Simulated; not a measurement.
Lv I, configuration [Rn] 5f14 6d10 7p4 6f2 (a chosen configuration; the ground configuration is not known).

All-electron calculation, non-relativistic Kohn-Sham, TPSS, spin-polarised, spherical densities, point nucleus; open shells are filled with parallel spins first (spin-orbit coupling, left out, can overturn this in heavy ions); meta-GGA in the generalised Kohn-Sham scheme; relativity is left out, which matters for an element this heavy. Program: a radial shooting solver on a logarithmic mesh with Libxc functionals.

Energy parts (hartree):
| part | energy |
|---|---|
| total | -44490.1861 |
| kinetic | 44483.2787 |
| electron-nucleus | -105289.1947 |
| Hartree | 16948.5351 |
| exchange-correlation | -632.8052 |

Orbitals (lengths in bohr, moments of r in powers of bohr):
orbital  occ.  eigenvalue (hartree)      <r^2>   <1/r>
1s up       1             -5976.928  0.0002261   115.4
1s down     1             -5976.928  0.0002261   115.4
2s up       1             -1087.421   0.003415   27.64
2s down     1             -1087.421   0.003415   27.64
2p up       3             -1059.741   0.002493   27.69
2p down     3             -1059.740   0.002493   27.69
3s up       1             -297.3234    0.01988   11.11
3s down     1             -297.3228    0.01988   11.11
3p up       3             -283.1237    0.01795   11.08
3p down     3             -283.1230    0.01795   11.08
3d up       5             -256.6632    0.01331   11.06
3d down     5             -256.6626    0.01331   11.06
4s up       1             -86.38172    0.08257   5.266
4s down     1             -86.38116    0.08257   5.266
4p up       3             -79.30699    0.08111   5.201
4p down     3             -79.30634    0.08111   5.201
4d up       5             -66.02209    0.07647   5.082
4d down     5             -66.02140    0.07647   5.082
4f up       7             -47.28605    0.06419   4.913
4f down     7             -47.28529    0.06419   4.913
5s up       1             -22.60263     0.3065   2.628
5s down     1             -22.60146     0.3065   2.628
5p up       3             -19.43497     0.3201   2.550
5p down     3             -19.43371     0.3201   2.550
5d up       5             -13.64977     0.3524   2.386
5d down     5             -13.64824     0.3523   2.386
5f up       7              -6.12348     0.4367   2.087
5f down     7              -6.12122     0.4365   2.087
6s up       1              -4.51525      1.257   1.232
6s down     1              -4.50988      1.256   1.232
6p up       3              -3.39288      1.437   1.147
6p down     3              -3.38668      1.433   1.148
6d up       5              -1.54949      2.083  0.9492
6d down     5              -1.53712      2.051  0.9543
6f up       2              -0.01507      86.56  0.2202
7p up       3              -0.44085      9.161  0.4315
7p down     1              -0.36917      9.455  0.4297

The highest occupied level is 6f up at -0.410 eV. The electron density at the nucleus is 1.135e+06 e/bohr^3. Spin moment in Bohr magnetons: 4. The spin density at the nucleus is 0.02735 e/bohr^3 (1s -0.03143, 2s 0.01903, 3s 0.02871, 4s 0.00726, 5s 0.08115, 6s -0.07737).

The calculation behind this took 0.83 s of wall time on one thread (processor not recorded).
